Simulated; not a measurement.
## Nudged elastic band run: Mo$_{5}$S$_{8}$

The input (input.yaml):

```yaml
crystal:
  lattice:
    - [6.36, 0.0, 0.0]
    - [-3.18, 5.507922, 0.0]
    - [0.0, 0.0, 16.15]
  atoms:
    - { symbol: Mo, position: [-0.00163203, 0.00342483, 0.16114701] }
    - { symbol: S, position: [0.33077875, 0.15867869, 0.26427862] }
    - { symbol: S, position: [0.3356602, 0.1684597, 0.0655168] }
    - { symbol: Mo, position: [-0.00124775, 0.49398004, 0.16125249] }
    - { symbol: S, position: [0.33104809, 0.67054553, 0.26436755] }
    - { symbol: S, position: [0.33587155, 0.66563366, 0.06552701] }
    - { symbol: Mo, position: [0.50718274, 0.00272735, 0.16133928] }
    - { symbol: S, position: [0.83464773, 0.16673601, 0.25878138] }
    - { symbol: S, position: [0.83438903, 0.1667684, 0.06290136] }
    - { symbol: Mo, position: [0.50172093, 0.50004826, 0.16130407] }
    - { symbol: S, position: [0.8427344, 0.67072346, 0.26400373] }
    - { symbol: S, position: [0.8334749, 0.66606471, 0.065488] }
    - { symbol: Mo, position: [0.50192396, 0.49991645, 0.34006759] }
basis:
  ecutwfc: 420.0
kpoints:
  mp_grid: { grid: [3, 3, 1] }
hamiltonian:
  xc: pbe
scf:
  occupations: { method: gaussian, width: 0.05 }
  lower_state_search: "off"
neb:
  images: 7
  f_tol: 0.05
  initial_path: idpp
  max_iterations: 38
  final_atoms:
    - { symbol: Mo, position: [-0.00124777, -0.00602, 0.16125249] }
    - { symbol: S, position: [0.33104807, 0.17054549, 0.26436755] }
    - { symbol: S, position: [0.33587153, 0.16563362, 0.06552701] }
    - { symbol: Mo, position: [-0.00163205, 0.50342479, 0.16114701] }
    - { symbol: S, position: [0.33077873, 0.65867865, 0.26427862] }
    - { symbol: S, position: [0.33566018, 0.66845966, 0.0655168] }
    - { symbol: Mo, position: [0.50172091, 4.822e-05, 0.16130407] }
    - { symbol: S, position: [0.84273438, 0.17072342, 0.26400373] }
    - { symbol: S, position: [0.83347488, 0.16606467, 0.065488] }
    - { symbol: Mo, position: [0.50718272, 0.50272731, 0.16133928] }
    - { symbol: S, position: [0.83464771, 0.66673597, 0.25878138] }
    - { symbol: S, position: [0.83438901, 0.66676836, 0.06290136] }
    - { symbol: Mo, position: [0.50192394, 0.99991641, 0.34006759] }
  order_check: true
```

Command:

```bash
$ dft run input.yaml --threads 2 --pin off --max-ram 5120MiB --backend cpu --events-out ev --progress --plain --runs-dir out
```

Output, in part (warnings, iteration lines):

```
NEB end point (image 0): max|allowed force component| = 2.248e-2 eV/Å (the criterion of neb.relax_end_points is 1.000e-2)
NEB end point (image 8): max|allowed force component| = 2.248e-2 eV/Å (the criterion of neb.relax_end_points is 1.000e-2)
NEB iter   1: max|band force component| = 1.269e0 eV/Å  barrier→ = 2.5961 eV  barrier← = 2.5961 eV  Δτ_max = 0.2000 Å  (123 SCF iters)
NEB iter   2: max|band force component| = 1.284e0 eV/Å  barrier→ = 2.0838 eV  barrier← = 2.0838 eV  Δτ_max = 0.2000 Å  (86 SCF iters)
NEB iter   3: max|band force component| = 1.766e0 eV/Å  barrier→ = 1.7546 eV  barrier← = 1.7546 eV  Δτ_max = 0.1002 Å  (81 SCF iters)
NEB iter   4: max|band force component| = 9.597e-1 eV/Å  barrier→ = 1.5952 eV  barrier← = 1.5952 eV  Δτ_max = 0.2000 Å  (70 SCF iters)
NEB iter   5: max|band force component| = 6.485e-1 eV/Å  barrier→ = 1.4258 eV  barrier← = 1.4258 eV  Δτ_max = 0.2000 Å  (78 SCF iters)
NEB iter   6: max|band force component| = 1.471e0 eV/Å  barrier→ = 1.3395 eV  barrier← = 1.3395 eV  Δτ_max = 0.0721 Å  (79 SCF iters)
NEB iter   7: max|band force component| = 1.703e-1 eV/Å  barrier→ = 1.3203 eV  barrier← = 1.3203 eV  CI = image 4  Δτ_max = 0.0302 Å  (69 SCF iters)
NEB iter   8: max|band force component| = 1.130e-1 eV/Å  barrier→ = 1.3197 eV  barrier← = 1.3197 eV  CI = image 4  Δτ_max = 0.0454 Å  (68 SCF iters)
[... lines left out ...]
NEB iter  38: max|band force component| = 1.216e0 eV/Å  barrier→ = 2.4058 eV  barrier← = 2.4058 eV  CI = image 4  Δτ_max = 0.1992 Å  (74 SCF iters)
Error: NEB band did not converge after 38 iterations: max|band force component| = 1.22e0 eV/Å (threshold 5.0e-2); raise `neb.max_iterations` in a new run, which can start from the last band evaluated (`neb.initial_path`, with `crystal.atoms` and `neb.final_atoms` set to its first and last images), …
```

It did not converge within its limit. The band didn't meet its force threshold, so its energies are provisional: the largest band force was still 1.22 eV/Å, and over the last iterations the top moved between 1.89 and 2.41 eV. Neighbouring images lie up to 1.8 Å apart, so the band is torn or far too coarse. Inner images lie below an end point, which means an intermediate or an end that isn't the lowest structure nearby. Limits of this set-up: coarse k mesh, slab without dipole correction, a typed lattice constant that wasn't relaxed here.

Final band (atoms are numbered from 1 in the order of the input):

```tsv
image	path coordinate (Å)	energy (eV)	Mo10–Mo13 (Å)	S11–Mo13 (Å)	Mo7–Mo13 (Å)
0	0.00	0.00	2.89	2.24	4.29
1	0.99	0.76	2.89	2.24	3.67
2	1.99	0.44	2.85	2.17	3.11
3	2.98	0.95	3.53	2.27	3.26
4	3.97	2.41	4.41	2.67	3.98
5	5.81	0.42	2.89	2.19	3.05
6	7.65	-1.56	2.59	2.46	2.60
7	9.49	-0.21	3.42	3.43	2.57
8	11.33	0.00	4.29	3.90	2.89
```

The run took 36 min on 2 threads of Intel(R) Xeon(R) Platinum 8488C (Sapphire Rapids), on a shared host, peak memory 1.9 GiB.
